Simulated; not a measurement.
Pd19+, configuration [Ar] 3d9. All-electron calculation, Dirac Kohn-Sham, BLYP, spin-unpolarised, spherical densities, point nucleus; open shells fill j = l - 1/2 first. Program: a radial shooting solver on a logarithmic mesh with Libxc functionals.

Normalised radial functions P(r) = r R(r) (large component), r in bohr:

r,2p3/2,3s1/2,3d5/2
0.002384,0.0146,0.2216,0.0000
0.002666,0.0181,0.2428,0.0001
0.002982,0.0224,0.2656,0.0001
0.003336,0.0277,0.2900,0.0001
0.003701,0.0337,0.3140,0.0001
0.00414,0.0416,0.3413,0.0002
0.00463,0.0513,0.3700,0.0003
0.005179,0.0632,0.3997,0.0004
0.005793,0.0777,0.4303,0.0005
0.006479,0.0954,0.4613,0.0007
0.007247,0.1169,0.4922,0.0009
0.008106,0.1429,0.5223,0.0013
0.009067,0.1744,0.5507,0.0018
0.01014,0.2123,0.5765,0.0025
0.01134,0.2576,0.5983,0.0034
0.01269,0.3117,0.6147,0.0046
0.01419,0.3757,0.6239,0.0063
0.01587,0.4512,0.6240,0.0086
0.01775,0.5394,0.6129,0.0117
0.01986,0.6418,0.5883,0.0159
0.02221,0.7595,0.5480,0.0215
0.02484,0.8933,0.4897,0.0289
0.02779,1.0437,0.4118,0.0386
0.03108,1.2103,0.3128,0.0514
0.03477,1.3920,0.1924,0.0682
0.03858,1.5719,0.0621,0.0881
0.04315,1.7744,-0.0958,0.1154
0.04826,1.9805,-0.2678,0.1500
0.05398,2.1831,-0.4471,0.1936
0.06038,2.3733,-0.6244,0.2478
0.06753,2.5407,-0.7882,0.3142
0.07554,2.6740,-0.9244,0.3944
0.08449,2.7617,-1.0175,0.4894
0.0945,2.7932,-1.0521,0.5999
0.1057,2.7604,-1.0139,0.7256
0.1182,2.6590,-0.8929,0.8648
0.1322,2.4898,-0.6847,1.0144
0.1479,2.2596,-0.3933,1.1693
0.1654,1.9809,-0.0328,1.3227
0.1851,1.6716,0.3731,1.4658
0.207,1.3524,0.7917,1.5888
0.2315,1.0445,1.1849,1.6813
0.259,0.7663,1.5140,1.7334
0.2896,0.5312,1.7454,1.7372
0.324,0.3458,1.8571,1.6884
0.3624,0.2100,1.8424,1.5872
0.4021,0.1234,1.7247,1.4510
0.4497,0.0642,1.5096,1.2682
0.503,0.0304,1.2374,1.0614
0.5626,0.0130,0.9470,0.8466
0.6293,0.0049,0.6737,0.6401
0.7039,0.0016,0.4428,0.4558
0.7873,0.0005,0.2671,0.3036
0.8806,0.0001,0.1466,0.1878
0.985,0.0000,0.0727,0.1070
1.102,0.0000,0.0322,0.0558
1.232,0.0000,0.0126,0.0261

2p3/2: eigenvalue -3665.3 eV, 0 radial nodes, <r> = 0.122 bohr, 90 % of the charge inside 0.198 bohr. 3s1/2: eigenvalue -1149.9 eV, 2 radial nodes at r = 0.0404, 0.167 bohr, <r> = 0.371 bohr, 90 % of the charge inside 0.545 bohr. 3d5/2: eigenvalue -841.61 eV, 0 radial nodes, <r> = 0.343 bohr, 90 % of the charge inside 0.537 bohr.

The calculation behind this took 0.08 s on one thread of Intel Xeon Platinum 8375C. The host was shared, so the time is rough.
